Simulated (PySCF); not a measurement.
Numbering as in the mapped SMILES `[CH3:1][Si:2]([CH3:3])([CH3:4])[O:5][GeH2:6][GeH3:7]` (H(Xn): hydrogen on atom n).

Geometry: PBE0-D3(BJ)/def2-SVP; GIAO shifts from PySCF 2.14.0 with density-fitted response routines, gas phase, non-relativistic, averaged over equivalent atoms.

At B97-2/pcSseg-1 (244 basis functions, 46 s wall time on 1 thread of an Arm Neoverse V2, shared host):
```csv
atoms,δ (ppm)
C1/C3/C4,1.8
Si2,20.3
O5,28.6
Ge6,-60.9
Ge7,-319.2
H(Ge6),5.39
H(Ge7),3.64
H(C1)/H(C3)/H(C4),0.08
```

δ = σ(ref) − σ, references computed at the same level: ¹³C (σ = 183.69 ppm), ²⁹Si (σ = 357.41 ppm), ¹H (σ = 31.38 ppm) against TMS; H2O for ¹⁷O (σ = 331.62 ppm); GeMe4 for ⁷³Ge (σ = 1321.30 ppm).

**Question.** Estimate the result of repeating the calculation with PBE0/pcSseg-1.

**Answer.** 
```tsv
atoms	δ at PBE0/pcSseg-1	change
C1/C3/C4	2.0	+0.2
Si2	22.9	+2.6
O5	30.1	+1.5
Ge6	-58.5	+2.4
Ge7	-326.7	-7.5
H(Ge6)	5.45	+0.06
H(Ge7)	3.68	+0.04
H(C1)/H(C3)/H(C4)	0.08	+0.00
```

Referencing at the same level of theory: ¹³C (σref 184.41) and ²⁹Si (σref 351.99) and ¹H (σref 31.27) against TMS; ¹⁷O (σref 334.56) against H2O; GeMe4 for ⁷³Ge (σref 1330.28).

The largest change is at Ge7 (germanium bonded to Ge, 3 H). Cost: 244 basis functions, 49 s wall time on 1 thread of an Arm Neoverse V2, shared host.

Relativistic effects, spin–orbit coupling among them, are left out; they matter for Ge and for the light atoms bonded to it. Experimental scales use liquid or dissolved standards, which lie at an offset from isolated H2O (liquid H2O: subtract about 36 ppm).
